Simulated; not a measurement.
Two members of one family (Series SiHMe2X), computed with an electronic-structure code in the gas phase. Binding counts from free atoms in the multiplicity of their measured ground term, without zero-point energy. The structures are stationary points that may keep the symmetry of their start.

First: SiHMe2Cl (singlet, charge 0, r2SCAN-D4/def2-SVP geometry).

```tsv
atom	x (Å)	y (Å)	z (Å)
Si1	-0.613	0.269	-0.160
H2	-1.437	0.278	-1.405
C3	1.012	1.145	-0.440
H4	0.852	2.189	-0.750
H5	1.593	0.638	-1.228
H6	1.614	1.152	0.483
C7	-0.372	-1.477	0.458
H8	-1.338	-1.968	0.650
H9	0.206	-1.480	1.397
H10	0.176	-2.078	-0.286
Cl11	-1.693	1.332	1.281
```

```json
{"level": "PBE-D4/def2-TZVP", "HOMO (eV)": "-7.17", "LUMO (eV)": "-0.04", "gap (eV)": "7.13", "binding per atom (eV)": "3.77"}
{"level": "revPBE-D4/def2-TZVP", "HOMO (eV)": "-7.12", "LUMO (eV)": "0.07", "gap (eV)": "7.19", "binding per atom (eV)": "3.71"}
{"level": "B3LYP-D4/6-31G", "HOMO (eV)": "-8.15", "LUMO (eV)": "0.62", "gap (eV)": "8.77", "binding per atom (eV)": "3.57"}
{"level": "BHLYP-D4/def2-TZVP", "HOMO (eV)": "-9.76", "LUMO (eV)": "1.63", "gap (eV)": "11.39", "binding per atom (eV)": "3.68"}
{"level": "LC-ωPBE/def2-TZVP", "HOMO (eV)": "-11.28", "LUMO (eV)": "3.05", "gap (eV)": "14.33", "binding per atom (eV)": "3.72"}
```

Second: SiHMe2Br (singlet, charge 0, r2SCAN-D4/def2-SVP geometry).

```xyz
11

Si    0.3192   -0.1130   -0.5882
H    -0.0883   -0.6570   -1.9165
C     0.1146   -1.4064    0.7454
H     0.7005   -2.3097    0.5184
H    -0.9456   -1.6984    0.8353
H     0.4488   -1.0192    1.7221
C    -0.6157    1.4588   -0.2021
H    -0.4597    2.2175   -0.9843
H    -0.2850    1.8853    0.7581
H    -1.6973    1.2525   -0.1336
Br    2.5085    0.3898   -0.7547
```

Problem. What does the change do? Estimate second minus first.

Solution. 
```csv
level,Δ HOMO (eV),Δ LUMO (eV),Δ gap (eV),Δ binding per atom (eV)
PBE-D4/def2-TZVP,0.36,-0.37,-0.73,-0.05
revPBE-D4/def2-TZVP,0.36,-0.38,-0.74,-0.06
B3LYP-D4/6-31G,0.49,-0.43,-0.92,-0.03
BHLYP-D4/def2-TZVP,0.55,-0.17,-0.72,-0.05
LC-ωPBE/def2-TZVP,0.49,-0.31,-0.79,-0.06
```

Timing: 14 timed runs behind this (inputs of 11 atoms) took 0.6 to 7.5 s of wall time each (median 1.5 s), on 4 threads of Arm Neoverse V2 or Intel Xeon at 2.7 GHz. For example: B3LYP-D4/6-31G single point (2 runs), 0.6 to 1.2 s each; revPBE-D4/def2-TZVP single point (2 runs), 1.1 to 1.5 s each; PBE-D4/def2-TZVP single point (2 runs), 1.4 s each; BHLYP-D4/def2-TZVP single point (2 runs), 1.5 to 2.5 s each; LC-wPBE/def2-TZVP single point (2 runs), 1.4 to 2.6 s each; r2SCAN-D4/def2-SVP relaxation (2 runs), 7 to 7.5 s each. This isn't a like-for-like benchmark. The hosts were shared, so the times are rough. The program was a development build.
